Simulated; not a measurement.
All-electron atom: neutral roentgenium in [Rn] 5f14 6d10 7s1 (a chosen configuration; the ground configuration is not known).

Calculated with a radial shooting solver on a logarithmic mesh with Libxc functionals: scalar-relativistic Kohn-Sham, r2SCAN, spin-polarised, spherical densities, finite nucleus; open shells are filled with parallel spins first (spin-orbit coupling, left out, can overturn this in heavy ions); meta-GGA in the generalised Kohn-Sham scheme; Fermi nuclear charge, rms radius 6.05 fm (estimated from 0.836 A^(1/3) + 0.57 fm).

Energy parts (eV):
total: -1245929.80
kinetic: 1635951.84
electron-nucleus: -3309233.49
Hartree: 445595.36
exchange-correlation: -18243.51

Orbitals (lengths in bohr, moments of r in powers of bohr):
orbital  occ.  eigenvalue (eV)      <r^4>
1s up       1        -187667.2  6.598e-08
1s down     1        -187667.2  6.598e-08
2s up       1        -38070.46  8.077e-06
2s down     1        -38070.45  8.077e-06
2p up       3        -28789.67  9.651e-06
2p down     3        -28789.67  9.651e-06
3s up       1        -10190.17  0.0002871
3s down     1        -10190.16  0.0002871
3p up       3        -7705.579  0.0004213
3p down     3        -7705.570  0.0004213
3d up       5        -6162.848  0.0003402
3d down     5        -6162.841  0.0003402
4s up       1        -2898.141   0.005364
4s down     1        -2898.124   0.005364
4p up       3        -2092.534   0.008624
4p down     3        -2092.513   0.008624
4d up       5        -1502.852    0.01053
4d down     5        -1502.831    0.01053
4f up       7        -951.9319   0.009680
4f down     7        -951.9140   0.009680
5s up       1        -739.6618    0.07946
5s down     1        -739.6491    0.07945
5p up       3        -474.5520     0.1434
5p down     3        -474.5336     0.1434
5d up       5        -260.6294     0.2482
5d down     5        -260.5930     0.2482
5f up       7         -63.9883     0.6592
5f down     7         -63.9501     0.6580
6s up       1        -127.4704      1.460
6s down     1        -127.4704      1.458
6p up       3         -57.3920      3.923
6p down     3         -57.3763      3.840
6d up       5          -6.7722      32.05
6d down     5          -6.2501      30.76
7s up       1          -9.0546      84.97
7s down     0          -7.8209      92.15

The highest occupied level is 6d down at -6.250 eV. The configuration is held as typed, so some empty levels lie below it. Spin moment in Bohr magnetons: 1. The density falls to 0.001 e/bohr^3 at r = 4.32 bohr. The electron density at the nucleus is 3.695e+07 e/bohr^3 (large components only).

Time and hardware: the run behind this took 0.34 s of wall time on one thread (processor not recorded).
